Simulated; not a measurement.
Input (RI-MP2/cc-pVTZ):
A basis named .json is the Basis Set Exchange file of that set.

Input:
```yaml
crystal:
  periodic: [false, false, false]
  atoms:
    - {symbol: C, position_ang: [1.58435178, -1.06342661, -0.83563525]}
    - {symbol: C, position_ang: [0.86420597, -0.22815173, 0.17196335]}
    - {symbol: C, position_ang: [1.68422006, 0.70210177, 1.00488254]}
    - {symbol: C, position_ang: [-0.61878987, 0.04178093, -0.00650249]}
    - {symbol: C, position_ang: [-1.36283582, -1.21535707, -0.48563152]}
    - {symbol: C, position_ang: [-0.80635674, 1.15525097, -1.06442814]}
    - {symbol: C, position_ang: [-1.26547002, 0.50593126, 1.30876715]}
    - {symbol: H, position_ang: [1.10040918, -2.02631511, -1.00883085]}
    - {symbol: H, position_ang: [1.64390382, -0.56800946, -1.81857188]}
    - {symbol: H, position_ang: [2.61074461, -1.25784108, -0.52120477]}
    - {symbol: H, position_ang: [1.26365490, 0.85963603, 1.99969877]}
    - {symbol: H, position_ang: [1.77223963, 1.70078435, 0.54658713]}
    - {symbol: H, position_ang: [2.70025058, 0.32449672, 1.12834156]}
    - {symbol: H, position_ang: [-2.43355125, -1.01302271, -0.55377064]}
    - {symbol: H, position_ang: [-1.02637958, -1.53686193, -1.47145842]}
    - {symbol: H, position_ang: [-1.21897131, -2.04465825, 0.21010096]}
    - {symbol: H, position_ang: [-0.38792934, 0.85760966, -2.02744335]}
    - {symbol: H, position_ang: [-1.86812778, 1.36859880, -1.21147068]}
    - {symbol: H, position_ang: [-0.31875575, 2.08050007, -0.75261165]}
    - {symbol: H, position_ang: [-2.34001442, 0.64057472, 1.17006202]}
    - {symbol: H, position_ang: [-0.85701016, 1.45734751, 1.64992768]}
    - {symbol: H, position_ang: [-1.11641541, -0.23161641, 2.10015031]}
basis:
  gaussian:
    orbitals: cc-pVTZ
    fitting: {mean_field: def2-universal-jkfit, correlation: cc-pVTZ-RIFIT.json}
magnetization: {spin_polarized: true, initial_magnetization: 1}
correlation: {method: mp2, electrons: outside_noble_gas}
```

Output:

```
Functional definition: HF
integrals: 1.02 GiB planned
795 factors; integrals over basis functions are off by at most 9.3e-1 eV
1.15 GiB of device memory are held for the factors and their scratch space
mean field: 2.14 GiB planned
mean field evaluation 1: about -7445.6957 eV, gradient 3.2e1 eV
mean field evaluation 2: about -7451.2034 eV, gradient 1.3e1 eV
mean field evaluation 4: about -7452.2321 eV, gradient 1.2e0 eV
mean field evaluation 8: about -7452.2469 eV, gradient 1.7e-6 eV
mean field -7452.24685613 eV, -273.8650206484 hartree, gradient 1.7e-6 eV, S^2 0.764730; 0 other end points of the search recorded, 0 dependent functions left out
7 core orbitals not correlated
1017 factors; their error is unknown
reference -7452.24685613 eV, -273.8650206484 hartree; 22, 21 occupied and 391, 392 virtual orbitals, 1017 factors
second order -33.05604012 eV of doubles, -0.00000000 eV of singles
Total energy: -7485.30289625 eV, -275.0798077167 hartree
```

It need not be the lowest isomer of its formula.
